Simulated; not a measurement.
SnHMe2(OSiMe3) (C₅H₁₆OSiSn). The state is a singlet with charge 0. Geometry PBE-D4/def2-SVP.

```xyz
24

Sn    0.180    0.848    1.687
H     0.350    2.376    0.865
C    -1.485    0.815    3.066
H    -2.407    1.124    2.539
H    -1.300    1.500    3.916
H    -1.613   -0.217    3.446
C     2.041    0.155    2.545
H     2.824    0.138    1.763
H     1.897   -0.870    2.936
H     2.362    0.820    3.370
O    -0.310   -0.540    0.306
Si   -0.225   -0.483   -1.371
C    -1.498    0.744   -2.048
C    -0.599   -2.220   -2.004
C     1.506    0.054   -1.924
H    -1.491    0.767   -3.158
H    -1.293    1.774   -1.690
H    -2.523    0.469   -1.721
H    -1.603   -2.552   -1.668
H    -0.577   -2.261   -3.113
H     0.143   -2.948   -1.617
H     1.746    1.076   -1.562
H     2.281   -0.637   -1.532
H     1.594    0.067   -3.031
```

In the def2 sets Sn takes a core potential; there is no spin–orbit coupling.

(1) Estimate the orbital energies around the gap (eV) with HF/def2-TZVP, r2SCAN-D4/def2-TZVP, PBE0-D4/def2-SVP, PBE0-D4/def2-TZVP, CAM-B3LYP-D4/def2-TZVP.

Results:

(1) 
```
orbital  HF/def2-TZVP  r2SCAN-D4/def2-TZVP  PBE0-D4/def2-SVP  PBE0-D4/def2-TZVP  CAM-B3LYP-D4/def2-TZVP
 HOMO−5        -13.17                -8.10             -9.17              -9.25                  -10.70
 HOMO−4        -13.00                -8.02             -9.14              -9.20                  -10.69
 HOMO−3        -11.42                -7.46             -8.40              -8.43                   -9.81
 HOMO−2        -11.19                -7.24             -8.20              -8.21                   -9.57
 HOMO−1        -10.94                -6.62             -7.56              -7.67                   -9.06
   HOMO        -10.58                -6.31             -7.26              -7.39                   -8.77
   LUMO          2.60                -0.43              0.49               0.15                    1.01
 LUMO+1          2.94                -0.15              0.64               0.22                    1.07
 LUMO+2          3.06                 0.52              1.39               0.70                    1.44
 LUMO+3          3.56                 0.89              1.63               0.99                    1.75
 LUMO+4          4.49                 1.45              2.22               1.64                    2.48
 LUMO+5          4.72                 2.09              2.90               2.15                    2.88
```

Cost: 5 timed runs behind this (inputs of 24 atoms) needed 2.5 to 4.8 s of wall time each (median 3.8 s), on one NVIDIA H100 GPU, with 2 threads of AMD EPYC 7R13. Among them: PBE0-D4/def2-SVP single point, 2.5 s; PBE0-D4/def2-TZVP single point, 3.4 s; r2SCAN-D4/def2-TZVP single point, 4.5 s; CAM-B3LYP-D4/def2-TZVP single point, 4.8 s. Launch command: `dft run in.yaml --threads 2 --pin off --events-out ev --progress --plain --max-ram 32768MiB --backend cuda --devices 0, --max-vram 18GiB`. Each time covers all that its run computed. The hosts and some GPUs were shared, so the times are rough. The program was a development build.
